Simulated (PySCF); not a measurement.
HS, charge -1, singlet, geometry from GFN2-xTB (a state made from the parent by changing its charge) (in this run its highest filled SCF level lies above zero, so its values depend strongly on the basis, on diffuse functions most of all). Base run: MP2/STO-3G (PySCF).

Input for PySCF:
```python
from pyscf import gto, scf, mp

mol = gto.M(
    atom='''
S    -0.00000000   -0.00000000   -0.07864229
H     0.00000000    0.00000000    1.25827659
''',
    basis='sto-3g',
    charge=-1,
    verbose=4,
)

mf = scf.RHF(mol)
mf.kernel()

pt = mp.MP2(mf, frozen=5)
pt.kernel()
print('E(MP2) = %.10f' % pt.e_tot)
```

Variants of this job, named by their change:

```csv
change,basis functions,E (Eh),MP2 correlation (Eh),SCF-reference HOMO (eV),SCF-reference HOMO-LUMO gap (eV)
base,10,-393.51943,-0.01369,5.17,20.48
basis = 3-21G,15,-396.20026,-0.05220,-1.74,14.78
basis = pcseg-0,15,-397.64070,-0.04947,-1.37,13.75
basis = def2-SV(P),20,-398.08419,-0.12165,-1.23,13.29
basis = cc-pV(D+d)Z,28,-398.24812,-0.13874,-1.54,13.08
basis = 6-311G**,32,-398.27094,-0.13668,-2.45,12.23
basis = aug-cc-pVDZ,36,-398.29307,-0.15936,-2.57,7.40
basis = aug-pcseg-1,36,___,___,___,___
basis = 6-311++G**,37,-398.27350,-0.13791,-2.55,7.77
"basis = 6-311+G(2d,p)",41,-398.29729,-0.16048,-2.54,9.17
basis = def2-TZVPD,___,___,___,-2.58,___
basis = aug-cc-pVTZ,___,___,___,-2.58,___
basis = cc-pVQZ,___,___,___,___,___
```

Problem. Complete the blanks.

Solution. 
- basis = aug-pcseg-1, E (Eh): -398.25200
- basis = aug-pcseg-1, MP2 correlation (Eh): -0.15127
- basis = aug-pcseg-1, SCF-reference HOMO (eV): -2.59
- basis = aug-pcseg-1, SCF-reference HOMO-LUMO gap (eV): 6.88
- basis = def2-TZVPD, basis functions: 55
- basis = def2-TZVPD, E (Eh): -398.32877
- basis = def2-TZVPD, MP2 correlation (Eh): -0.19032
- basis = def2-TZVPD, SCF-reference HOMO-LUMO gap (eV): 8.52
- basis = aug-cc-pVTZ, basis functions: 73
- basis = aug-cc-pVTZ, E (Eh): -398.34531
- basis = aug-cc-pVTZ, MP2 correlation (Eh): -0.19994
- basis = aug-cc-pVTZ, SCF-reference HOMO-LUMO gap (eV): 6.87
- basis = cc-pVQZ, basis functions: 89
- basis = cc-pVQZ, E (Eh): -398.35344
- basis = cc-pVQZ, MP2 correlation (Eh): -0.20964
- basis = cc-pVQZ, SCF-reference HOMO (eV): -2.30
- basis = cc-pVQZ, SCF-reference HOMO-LUMO gap (eV): 11.19

Totals compare only among sets that treat the same electrons; sets with core potentials leave the core out.
